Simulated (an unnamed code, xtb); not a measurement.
One start, two levels: [H5O4Si]+ (intended: SMILES O[Si](O)(O)[OH2+]), torsions set: O1-Si2-O5-H9 = 120 deg, O5-Si2-O3-H7 = -60 deg.

```xyz
10

O      0.7899     1.4636     0.5318
Si     0.0050     0.3535    -0.2827
O      0.7719    -0.6389    -1.2636
O     -1.4897     0.7800    -0.6028
O     -0.3745    -0.9668     0.9206
H      1.7131     1.4861     0.7818
H      1.5438    -1.1723    -1.0945
H     -1.8113     1.6300    -0.8973
H     -1.3121    -1.1661     1.0569
H      0.1641    -1.7695     0.8501
```
Charge +1, spin multiplicity 1.

With GFN2-xTB (xtb) the first stationary point (minimum) lies 32.29 kJ/mol below the start; the intended bonds are there; point group C1.

Problem. What does PBE0/def2-TZVP, restricted in the unnamed code give from the same start?

Solution. The same connectivity: the first stationary point (minimum) lies 36.38 kJ/mol below the start; the intended bonds are there; point group C1.
Distances (Å): O1–Si2 1.588, O1–H6 0.961, Si2–O3 1.593, Si2–O4 1.590, Si2–O5 1.808, O3–H7 0.960, O4–H8 0.961, O5–H9 0.969, O5–H10 0.970; angles (°): Si2–O1–H6 125.1, O1–Si2–O3 120.1, O1–Si2–O4 112.9, O1–Si2–O5 104.0, O3–Si2–O4 117.9, O3–Si2–O5 94.1, O4–Si2–O5 102.8, Si2–O3–H7 125.1, Si2–O4–H8 123.6, Si2–O5–H9 122.6, Si2–O5–H10 118.6, H9–O5–H10 111.8.  Bonds are judged by distance (1.2 times the sum of covalent radii, 1.32 for bridging hydrogen, 1.5 where pieces are held stiffly; atoms across a flat four-ring of two O, N, S or halogen bridges, and doubly bridged s-block atoms, are not joined).
